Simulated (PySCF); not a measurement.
PySCF was given this input:
```python
from pyscf import gto, scf, dft

mol = gto.Mole()
mol.atom = '''
    C    -0.158959   -1.796968    0.018370
    C    -0.045222   -0.511216    0.005226
    C     0.071111    0.803887   -0.008218
    H    -1.121456   -2.295012    0.006445
    H     0.701195   -2.455879    0.042123
    N     0.174097    1.968096   -0.020120
'''
mol.basis = '6-31g'
mol.charge = 0
mol.spin = 1
mol.verbose = 4
mol.build()

mf = dft.UKS(mol)
mf.xc = 'pbe'
mf.kernel()
```

Question: What HOMO energy does PBE/6-31G (PySCF) give?

Answer: -5.45 eV

Question: Predict the total energy from PBE/6-31G.

Answer: -169.9022 Eh

Question: Predict the number of basis functions from PBE/6-31G.

Answer: 40

Question: What dipole moment does PBE/6-31G give?

Answer: 3.81 D

These values belong to the state on which the SCF converged, which isn't shown to be the lowest.
